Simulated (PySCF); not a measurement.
# Substituent chemical shifts

Parent skeleton `[SiH3:1][N:2]1[CH2:3][CH2:4][CH2:5][CH2:6]1`; one hydrogen on atom 4 is replaced by X. Hydrogens on one atom are averaged.

PySCF calculation with geometry from GFN2-xTB and PBE0/pcSseg-1 with gauge-including orbitals; rapidly exchanging positions averaged, no solvent, no relativistic terms, one computed conformer.

Referencing at the same level of theory: TMS for 29Si and 13C and 1H; NH3 for 15N.

Parent (X = H): Si1 -60.0, N2 27.6, C3 52.4, C4 30.8, C5 30.8, C6 52.4, H(Si1) 4.68, H(C3) 3.09, H(C4) 1.80 ppm. Effects are Δδ = δ(X) − δ(H), positive for deshielding.

Known members:
```json
{"X": "NHCH3", "Si1": "+3.9", "N2": "-4.4", "C3": "+9.4", "C4": "+36.3", "C5": "+5.2", "C6": "-2.8", "H(Si1)": "+0.06", "H(C3)": "-0.14", "H(C4)": "+1.15"}
{"X": "propynyl", "Si1": "+0.8", "N2": "+12.6", "C3": "+8.4", "C4": "+0.0", "C5": "+9.7", "C6": "+0.3", "H(Si1)": "-0.05", "H(C3)": "+0.16", "H(C4)": "+1.17"}
{"X": "CH2NH2", "Si1": "+1.4", "N2": "+8.3", "C3": "+3.7", "C4": "+14.7", "C5": "+5.4", "C6": "+1.4", "H(Si1)": "-0.04", "H(C3)": "-0.18", "H(C4)": "+0.49"}
{"X": "N=CH2", "Si1": "+1.3", "N2": "+12.0", "C3": "+8.8", "C4": "+45.0", "C5": "+10.0", "C6": "+0.3", "H(Si1)": "-0.02", "H(C3)": "+0.07", "H(C4)": "+1.79"}
{"X": "CF3", "Si1": "+10.5", "N2": "+10.0", "C3": "+1.4", "C4": "+17.8", "C5": "+0.8", "C6": "+2.4", "H(Si1)": "+0.03", "H(C3)": "+0.23", "H(C4)": "+0.82"}
```

Four more derivatives gave (Δδ, ppm):
```json
{"compound": "1", "Si1": "+1.0", "N2": "+1.2", "C3": "-4.4", "C4": "+40.2", "C5": "+1.7", "C6": "+1.0", "H(Si1)": "+0.02", "H(C3)": "+0.52", "H(C4)": "+1.24"}
{"compound": "2", "Si1": "+1.6", "N2": "+13.1", "C3": "+4.6", "C4": "+23.5", "C5": "+0.0", "C6": "+1.1", "H(Si1)": "-0.05", "H(C3)": "-0.11", "H(C4)": "+1.36"}
{"compound": "3", "Si1": "+1.6", "N2": "+10.0", "C3": "+1.9", "C4": "+23.3", "C5": "+4.5", "C6": "+0.8", "H(Si1)": "-0.02", "H(C3)": "+0.07", "H(C4)": "+0.58"}
{"compound": "4", "Si1": "+4.0", "N2": "+15.2", "C3": "+8.5", "C4": "+37.0", "C5": "+2.9", "C6": "+0.6", "H(Si1)": "+0.01", "H(C3)": "-0.04", "H(C4)": "+2.16"}
```

Their substituents are C(S)CH3, CH=NH, COCH3, SOCH3. Which is which?

## Answers

1: X = SOCH3 (C[S@@](=O)[C@H]1CCN([SiH3])C1); 2: X = COCH3 (CC(=O)[C@H]1CCN([SiH3])C1); 3: X = CH=NH ([H]/N=C\[C@@H]1CCN([SiH3])C1); 4: X = C(S)CH3 (CC(=S)[C@H]1CCN([SiH3])C1).

Experimental scales use liquid or dissolved standards, which lie at an offset from isolated NH3 (liquid NH3: subtract about 20 ppm).

Cost: 10 timed runs behind this (PBE0/pcSseg-1 NMR shielding; inputs of 17 to 22 atoms) took 18 s to 3 min of wall time each (median 79 s), on one thread of various AMD EPYC, Arm Neoverse and Intel Xeon processors (where recorded). Some hosts were shared with other jobs, which can slow a run.
